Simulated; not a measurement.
Neutral darmstadtium, 110 electrons, occupied as [Rn] 5f14 6d9 7s1 (a chosen configuration; the ground configuration is not known). All-electron calculation, scalar-relativistic Kohn-Sham, PBE, spin-polarised, spherical densities, point nucleus; open shells are filled with parallel spins first (spin-orbit coupling, left out, can overturn this in heavy ions). Program: a radial shooting solver on a logarithmic mesh with Libxc functionals.

Radial electron density D(r) = 4 pi r^2 rho(r):

r (bohr)   D(r) (e/bohr)   spin D(r)
0.0007346          46.86     0.00164
0.0008552          54.59     0.00189
0.001004           63.80     0.00218
0.001168           73.56     0.00247
0.001371           84.88     0.00278
0.001596           96.51     0.00308
0.001873           109.5     0.00338
0.002198           122.8     0.00364
0.002559           135.3     0.00381
0.003003           147.6     0.00387
0.003496           157.9     0.00379
0.004102           166.3     0.00352
0.004776           171.3     0.00307
0.005604           172.6     0.00238
0.006524           170.0     0.00158
0.007656           163.9    0.000687
0.008985           155.6  -0.0000742
0.01046            148.2   -0.000441
0.01227            144.1   -0.000181
0.01429            146.5    0.000881
0.01677            157.8     0.00290
0.01952            176.4     0.00547
0.02291            200.1     0.00835
0.02667            219.7      0.0107
0.0313             229.4      0.0126
0.03673            223.3      0.0147
0.04276            205.9      0.0185
0.05018            186.8      0.0260
0.05841            181.3      0.0358
0.06855            194.7      0.0434
0.0798             216.7      0.0402
0.09365            227.9      0.0224
0.109              213.2     0.00150
0.1279             179.6    -0.00263
0.1501             155.3      0.0249
0.1748             158.2      0.0623
0.2051             174.1      0.0729
0.2388             171.5      0.0435
0.2802             138.0      0.0138
0.3262             97.04      0.0347
0.3828             72.57      0.0950
0.4457             70.26       0.128
0.523              71.92       0.109
0.6137             64.03      0.0782
0.7145             49.93      0.0838
0.8384             36.12       0.135
0.9761             26.99       0.233
1.145              20.32       0.413
1.333              15.25       0.650
1.565              10.80       0.890
1.822              7.487        1.01
2.138              4.909       0.966
2.509              3.059       0.773
2.921              1.812       0.529
3.427             0.9381       0.297
3.99              0.4440       0.143
4.682             0.1747      0.0548
5.451            0.06139      0.0178
6.397            0.01671     0.00410
7.447           0.003889    0.000705
8.739          0.0006462   0.0000581

D(r) has 5 maxima, at r = 0.00543, 0.0318, 0.0929, 0.219, 0.507 bohr, and minima at 0.0126, 0.0566, 0.159, 0.421 bohr, inside which lie 1.78, 10.49, 30.27, 62.92 electrons.

Cost: the calculation behind this needed 0.32 s on one thread (processor not recorded).
